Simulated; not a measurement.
Results at the PBE0-D4/def2-TZVP geometry: HOMO–LUMO gap (ωB97M-V/def2-TZVPP) 10.45 eV; size of the dipole moment (B3LYP/def2-TZVPP) 3.21 D; LUMO energy (PBE/def2-TZVPP) -1.36 eV.

Each molecule was computed in one conformer, which needn't be the lowest.

Q: Which molecule gave them?
A. `C=C1SB1N`
B. `BSC(F)[SiH3]`
C. `C[Se]C=N`
D. `NBNC=O`

A: C. The others give `NBNC=O`: 11.84, 4.97, -1.22; `C=C1SB1N`: 9.67, 2.72, -1.69; `BSC(F)[SiH3]`: 10.90, 1.51, -2.47.

B3LYP here is the variant with VWN-RPA as its local correlation; programs differ in this.

Wall times of runs on species here: PBE0-D4/def2-TZVP vibrational analysis (4 runs), 93 s to 4.6 min each. They ran on 2 to 4 threads of various Arm Neoverse processors (where recorded). Some shared hosts; development build.
